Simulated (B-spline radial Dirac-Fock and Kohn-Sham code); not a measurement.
## Rf⁴⁺: M4-N45N45 lines in intermediate coupling

System: the Rf⁴⁺ ion in the configuration 1s2 2s2 2p6 3s2 3p6 3d10 4s2 4p6 4d10 4f14 5s2 5p6 5d10 5f14 6s2 6p6 (predicted ground configuration).

Model: multi-electron Dirac-Fock with separately optimised hole states, Breit and Lamb-shift corrections added in first order. Program: a radial atomic solver. The two-hole levels come from diagonalising the Coulomb interaction among the jj configurations; intensities are independent-particle Coulomb rates. Kinetic energies are from the vacuum level. The model has no electron correlation.

| kinetic energy (eV) | J | leading jj holes (weight) | leading LS term (weight) |
| --- | --- | --- | --- |
| 2741.6 | 0 | N4N4 (1.00) | ³P0 (0.54) |
| 2755.6 | 2 | N4N4 (1.00) | ³F2 (0.64) |
| 2832.0 | 4 | N4N5 (1.00) | ¹G4 (0.84) |
| 2832.9 | 1 | N4N5 (1.00) | ³P1 (1.00) |
| 2835.3 | 2 | N4N5 (1.00) | ³P2 (0.51) |
| 2840.9 | 3 | N4N5 (1.00) | ³F3 (1.00) |
| 2904.6 | 0 | N5N5 (1.00) | ¹S0 (0.54) |
| 2916.6 | 2 | N5N5 (1.00) | ¹D2 (0.48) |
| 2921.6 | 4 | N5N5 (1.00) | ³F4 (0.84) |

The intensity is shared as follows: 2832.0 eV 28.6 %, 2755.6 eV 25.8 %, 2840.9 eV 14.3 %, 2835.3 eV 13.3 %, 2832.9 eV 8.9 %, 2741.6 eV 8.5 %, 2916.6 eV 0.4 %, 2921.6 eV 0.2 %, 2904.6 eV 0.1 %.

The strongest line, by its leading LS label ¹G4, lies at 2832.0 eV. The mean weight of the leading component is 1.00 in jj and 0.71 in LS coupling, so jj labels describe these levels better.

Values without a named source are computed, but for edge energies of neutral atoms, which are taken from tables.
